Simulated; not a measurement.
Reactions of `[CH3][GeH3]`.

Isolated molecules relaxed with PBE0-D4/def2-TZVP; ΔE leaves out vibrations. CCSD(T)/CBS adds triple-zeta CCSD(T) − MP2 to the extrapolated MP2 energy (def2 sets, frozen cores). This one scheme is used for every species. DFT in def2-TZVPP. B3LYP here is the variant with VWN-RPA as its local correlation; programs differ in this. No spin–orbit coupling; open shells (•) take unrestricted orbitals. For Ga, Ge, Se outer-core shells are correlated without core-valence functions, which leaves a few kJ/mol of doubt a bond. Scalar relativity is left out up to krypton. Each species was taken in one conformer, which may not be the lowest.

```json
{"reaction": "`[CH3][GeH3]` + `NBS` → `NB[S][GeH3]` + CH₄", "B3LYP-D4 (kcal/mol)": "-15.9", "PBE0-D4 (kcal/mol)": "-15.8", "CCSD(T)/CBS(def2) (kcal/mol)": "-15.1"}
{"reaction": "`[CH3][GeH3]` + `F[Si]1([SeH])CO1` → `F[Si]1([GeH3])CO1` + `C[SeH]`", "B3LYP-D4 (kcal/mol)": "18.6", "PBE0-D4 (kcal/mol)": "18.8", "CCSD(T)/CBS(def2) (kcal/mol)": "20.4"}
{"reaction": "`[CH3][GeH3]` + `N[SiH](O)F` → `O[SiH](F)[NH][GeH3]` + CH₄", "B3LYP-D4 (kcal/mol)": "-7.1", "PBE0-D4 (kcal/mol)": "-5.7", "CCSD(T)/CBS(def2) (kcal/mol)": "-6.3"}
{"reaction": "`[CH3][GeH3]` + `F[C](F)F`• → `[CH3][GeH2]`• + `FC(F)F`", "B3LYP-D4 (kcal/mol)": "-21.3", "PBE0-D4 (kcal/mol)": "-21.5", "CCSD(T)/CBS(def2) (kcal/mol)": "-22.7"}
{"reaction": "`[CH3][GeH3]` + `CB(O)[SeH]` → `C[B]([GeH3])[SeH]` + CH₃OH", "B3LYP-D4 (kcal/mol)": "48.9", "PBE0-D4 (kcal/mol)": "48.0", "CCSD(T)/CBS(def2) (kcal/mol)": "49.0"}
{"reaction": "`[CH3][GeH3]` + `[OH]`• → `[CH2][GeH3]`• + H₂O", "B3LYP-D4 (kcal/mol)": "-14.0", "PBE0-D4 (kcal/mol)": "-14.2", "CCSD(T)/CBS(def2) (kcal/mol)": "-16.0"}
{"reaction": "`[CH3][GeH3]` + `OC(O)F` → `OC(F)[O][GeH3]` + CH₄", "B3LYP-D4 (kcal/mol)": "-13.8", "PBE0-D4 (kcal/mol)": "-11.1", "CCSD(T)/CBS(def2) (kcal/mol)": "-12.1"}
{"reaction": "`[CH3][GeH3]` + `CNCC=S` → `C[NH][GeH2][CH3]` + `CC=S`", "B3LYP-D4 (kcal/mol)": "-15.3", "PBE0-D4 (kcal/mol)": "-14.5", "CCSD(T)/CBS(def2) (kcal/mol)": "-15.9"}
{"reaction": "`[CH3][GeH3]` + `COCF` → `[CH3][GeH2][CH3]` + `OCF`", "B3LYP-D4 (kcal/mol)": "-15.6", "PBE0-D4 (kcal/mol)": "-16.9", "CCSD(T)/CBS(def2) (kcal/mol)": "-17.6"}
{"reaction": "`[CH3][GeH3]` + `[OH][GaH][SH]` → `C[O][GaH][SH]` + GeH₄", "B3LYP-D4 (kcal/mol)": "18.7", "PBE0-D4 (kcal/mol)": "20.2", "CCSD(T)/CBS(def2) (kcal/mol)": "21.6"}
```

Largest T1 diagnostic: 0.016, for `CC=S`.

Wall times of runs on species here (2 to 13 atoms): PBE0-D4/def2-TZVPP single point (29 runs), 0.2 to 6 s each on 2 to 4 threads; B3LYP-D4/def2-TZVPP single point (29 runs), 0.25 to 9 s each on 2 to 4 threads; PBE0-D4/def2-TZVP relaxation (29 runs), 0.8 to 83 s each on 2 to 4 threads, plus one NVIDIA H100 GPU for one of the runs; CCSD(T)/def2-TZVPP single point (29 runs), 0.3 s to 5.5 min each on 2 to 4 threads, plus one NVIDIA H100 GPU for 3 of the runs; PBE0-D4/def2-TZVP vibrational analysis (24 runs), 0.8 s to 4.2 min each on 2 to 4 threads, plus one NVIDIA H100 GPU for one of the runs. They ran on various AMD EPYC, Arm Neoverse and Intel Xeon processors (where recorded). Some hosts and some GPUs were shared with other jobs. The program was a development build.
